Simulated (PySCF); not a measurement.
# Computed structure and properties of [Hg(NC)3]−

System: [Hg(NC)3]− (singlet); start: template (D3h). Method: PySCF 2.14.0, RKS PBE0, Hg def2-SVP with ECP60, N def2-SVP, C def2-SVP; non-relativistic Hamiltonian with scalar-relativistic core potentials where named; density fitting; no spin-orbit coupling.

Input of the relaxation:

```python
mol = gto.M(atom='''
Hg    -0.00000     0.00000    -0.00000
N      1.97163    -0.00002    -0.00000
C      3.15162    -0.00004    -0.00000
N     -0.98579     1.70749     0.00000
C     -1.57578     2.72940     0.00000
N     -0.98583    -1.70747    -0.00000
C     -1.57584    -2.72937    -0.00000''',
    basis={'Hg': 'def2-SVP', 'N': 'def2-SVP', 'C': 'def2-SVP'},
    ecp={'Hg': 'def2-SVP'},
    charge=-1, spin=0)
mf = dft.RKS(mol, xc='PBE0')
mf.grids.atom_grid = (50, 194)
mf = mf.density_fit()  # fitting sets: Hg def2-universal-JKFIT, N def2-universal-JKFIT, C def2-universal-JKFIT
mf.conv_tol = 1e-08; mf.max_cycle = 55
mf.kernel(dm0)  # dm0: converged density of the start geometry
# quasi-Newton relaxation in Cartesian coordinates to a largest gradient under 0.00045 Eh/bohr, steps kept in the point group
```

Run from Python with OMP_NUM_THREADS=2; the lines above give its settings. Where DIIS fails, smearing, a level shift and second-order steps follow.
It took 38 s on 2 threads of Arm Neoverse V2, with other jobs on the host, from the converged density of the start.

Course of the relaxation:

```tsv
step	energy above end (eV)	largest force component within the symmetry (eV/Å)
0	0.5485	3.231
1	0.0897	1.669
2	0.0297	1.526
3	0.0007	0.216
4	0.0000	0.009
5	0.0000	0.003
```

Relaxed geometry (D3h):

```xyz
7

Hg    0.0000    0.0000    0.0000
N     2.1193    0.0000    0.0000
C     3.2955    0.0000    0.0000
N    -1.0596    1.8354    0.0000
C    -1.6477    2.8540    0.0000
N    -1.0597   -1.8354    0.0000
C    -1.6478   -2.8540    0.0000
```

```tsv
contact	Å
Hg1–N2 (NC)	2.119
Hg1–N4 (NC)	2.119
Hg1–N6 (NC)	2.119
```

On the finer grid (75, 302):

| Item | Value |
| --- | --- |
| HOMO | -4.29 eV |
| LUMO | 2.44 eV |
| Dipole about the centre of mass | 0.00 D |
| Set of Mulliken populations of Hg1 outside the core potential | s 2.75, p 6.48, d 9.90, f 0.01 |
| D3(BJ) dispersion energy (not in the energies) | -0.182 eV |

```tsv
atom	Mulliken (e)	Löwdin (e)	spin (e)
Hg1	0.86	0.38	0.00
N2	-0.32	-0.20	0.00
C3	-0.30	-0.26	0.00
N4	-0.32	-0.20	0.00
C5	-0.30	-0.26	0.00
N6	-0.32	-0.20	0.00
C7	-0.30	-0.26	0.00
```

On the grid (50, 194), as all that follows. Harmonic modes: a minimum within the noise of the softest modes; lowest 41 cm⁻¹ (negative: unstable), highest 2222 cm⁻¹, zero-point energy 0.539 eV.

Taking off one NC (charge -1, singlet; the rest: singlet) in vacuum, both parts rigid, costs 3.78 eV; the small basis without counterpoise inflates it.

Rigid scan of NC along the line from its metal:

```tsv
distance to N2 (Å)	energy (eV)
1.82	0.831
1.92	0.309
2.02	0.065
2.12	0.000
2.22	0.047
2.32	0.161
2.52	0.487
2.82	1.025
3.22	1.638
3.72	2.183
```

One start shape was tried, so this needn't be the lowest isomer.
